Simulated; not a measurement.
Results of a calculation; reference values are marked as such.
Kinetic energies: the exact non-interacting value of the Kohn-Sham orbitals and orbital-free approximations, in hartree. Species: B+ [He] 2s2; Cd [Kr] 4d10 5s2; Ra [Rn] 7s2; Cn [Rn] 5f14 6d10 7s2; Mn [Ar] 3d5 4s2. Code: a radial shooting solver on a logarithmic mesh with Libxc functionals. Model: non-relativistic Kohn-Sham, LDA (Slater exchange, Perdew-Wang correlation), spin-polarised, spherical densities, point nucleus. Every spin shell is full or empty, so the densities are truly spherical. Functionals are evaluated on that one density, not self-consistently.

| functional | B+ | Cd | Ra | Cn | Mn |
|---|---|---|---|---|---|
| exact | 23.8770 | 5459.10 | 23081.9 | 40921.3 | 1147.21 |
| Thomas-Fermi | 21.396 | 5166.9 | 22052 | 39230 | 1071.1 |
| von Weizsacker | 21.889 | 2296.5 | 7907.4 | 12923 | 603.73 |
| TF + vW/9 | 23.828 | 5422.0 | 22931 | 40666 | 1138.2 |
| TF + vW/5 | 25.774 | 5626.2 | 23633 | 41815 | 1191.8 |
| LC94 | 23.828 | 5462.9 | 23090 | 40937 | 1146.8 |
| APBEK | 23.833 | 5466.0 | 23095 | 40942 | 1148.0 |
| revAPBEK | 24.024 | 5475.9 | 23125 | 40989 | 1151.1 |
| Perdew 92 | 23.833 | 5422.5 | 22932 | 40669 | 1138.3 |
| Thakkar | 23.881 | 5428.7 | 22899 | 40567 | 1142.5 |
| LKT | 36.453 | 6521.2 | 26624 | 46658 | 1438.0 |
| Ernzerhof | 24.310 | 5437.5 | 22976 | 40738 | 1143.2 |

Timing: 5 timed runs behind this needed 0.12 to 0.5 s of wall time each (median 0.32 s), on one thread (processor not recorded).
